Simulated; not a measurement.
Reaction (hydrogenolysis of a C–F bond): `[OH][Al]([F])[CH2]CF` + H₂ → `C[CH2][Al]([OH])[F]` + H–F

Computed with an electronic-structure code on PBE0-D4/def2-TZVP structures; ΔE is electronic, products minus reactants. CCSD(T)/CBS is the MP2 limit (def2-TZVPP, def2-QZVPP) plus CCSD(T) − MP2 in def2-TZVPP, frozen cores. This one scheme is used for every species. DFT in def2-TZVPP. Each species was taken in one conformer, which may not be the lowest.

Task: Is it downhill or uphill in electronic energy at CCSD(T)/CBS, and by how much? (Best estimate.)

Result: the program gave: Downhill: ΔE = -93.3 kJ/mol.

Task: What do these levels give: LDA (SPW92), BLYP-D4, B97M-V, r2SCANh-D4, ωB97M-V, B2PLYP, PBE0, LC-ωPBE, RPA@PBE/def2-TZVPP, MP2/def2-QZVPP, SCS-MP2/def2-QZVPP, MP2/CBS(def2)? (Estimate.)

Result: Computed: LDA (SPW92) -80.1, BLYP-D4 -75.6, B97M-V -81.8, r2SCANh-D4 -82.0, ωB97M-V -83.5, B2PLYP -86.5, PBE0 -88.8, LC-ωPBE -88.0, RPA@PBE/def2-TZVPP -84.1, MP2/def2-QZVPP -97.7, SCS-MP2/def2-QZVPP -93.2, MP2/CBS(def2) -98.7 kJ/mol.

Task: What do rigid-rotor, harmonic-oscillator terms from PBE0-D4/def2-TZVP frequencies (298.15 K, 1 bar) make of the CCSD(T)/CBS value? (Best estimate.)

Result: Computed: ΔZPE = +16.1 kJ/mol, ΔH = -78.6 kJ/mol, ΔS = 23 J/(mol·K), ΔG = -85.6 kJ/mol. Modes under 50 cm⁻¹ make the entropy rough.

Largest T1 diagnostic among the species: 0.012.

Leaving LDA and LC-ωPBE aside and taking each functional with its dispersion term where it has one, the values, not all of them listed here, spread over 18.0 kJ/mol, from PBE-QIDH to BLYP-D4. At CCSD(T), def2-SVP lies +10.3 kJ/mol from the extrapolated value and def2-TZVPP +2.5 kJ/mol.

Wall times of runs on species here (2 to 11 atoms): CCSD(T)/def2-QZVPP single point (2 runs), 0.15 to 0.75 s each on 2 threads; r2SCANh-D4/def2-TZVPP single point (4 runs), 0.2 to 16 s each on 2 to 4 threads; LC-wPBE/def2-TZVPP single point, 11 s on 4 threads; CCSD(T)/def2-TZVPP single point (4 runs), 0.1 s to 5 min each on 2 to 4 threads. They ran on Arm Neoverse V1 or Arm Neoverse V2 (where recorded). Some hosts were shared with other jobs. The program was a development build.
